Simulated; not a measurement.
Reactions of C3H6Si (`[SiH3]C1C=C1`).

Isolated molecules relaxed with PBE0-D4/def2-TZVP; ΔE leaves out vibrations. CCSD(T)/CBS is the MP2 limit (def2-TZVPP, def2-QZVPP) plus CCSD(T) − MP2 in def2-TZVPP, frozen cores. This one scheme is used for every species. DFT in def2-TZVPP. For As, Ge outer-core shells are correlated without core-valence functions, which leaves a few kJ/mol of doubt a bond. Scalar relativity is left out up to krypton. One conformer a species, not always the lowest.

```csv
reaction,r2SCAN-D4 (kJ/mol),PBE0-D4 (kJ/mol),PBE-D4 (kJ/mol),MP2/CBS(def2) (kJ/mol)
`[SiH3]C1C=C1` + `C[AsH][SiH3]` → `[SiH3]C[AsH][SiH3]` + `C1=CC1`,-8,-10,-8,-11
`[SiH3]C1C=C1` + H–F → `FC1C=C1` + SiH₄,23,31,28,53
`[SiH3]C1C=C1` + `[OH][Al]([OH])[F]` → `[OH][Al]([F])[O][SiH3]` + `C1=CC1`,-115,-109,-100,-116
`[SiH3]C1C=C1` + `NB(O)Cl` → `NB(Cl)O[SiH3]` + `C1=CC1`,-88,-82,-76,-90
`[SiH3]C1C=C1` + `OBCO` → `OCBO[SiH3]` + `C1=CC1`,-80,-74,-67,-84
`[SiH3]C1C=C1` + `[SH][GeH3]` → `[SiH3][S][GeH3]` + `C1=CC1`,-74,-74,-72,-77
`[SiH3]C1C=C1` + `C[O][Al]([OH])[Cl]` → `C[O][Al]([OH])[SiH3]` + `ClC1C=C1`,172,163,152,191
`[SiH3]C1C=C1` + `O[SiH](F)CCl` → `O[SiH](F)C[SiH3]` + `ClC1C=C1`,-57,-55,-53,-53
```

Task: Give the CCSD(T)/CBS values in the same order. (An estimate is asked.)

Result: The calculation gave: -10, 42, -116, -90, -84, -73, 181, -50 kJ/mol.

Largest T1 diagnostic: 0.013, for `C[O][Al]([OH])[SiH3]`.

Wall-clock times of runs on species here (2 to 13 atoms): PBE-D4/def2-TZVPP single point (20 runs), 0.2 to 4.1 s each; PBE0-D4/def2-TZVP vibrational analysis (17 runs), 1.2 s to 2.7 min each. They ran on 2 to 4 threads of various AMD EPYC, Arm Neoverse and Intel Xeon processors (where recorded). Some hosts were shared, and the program was a development build.
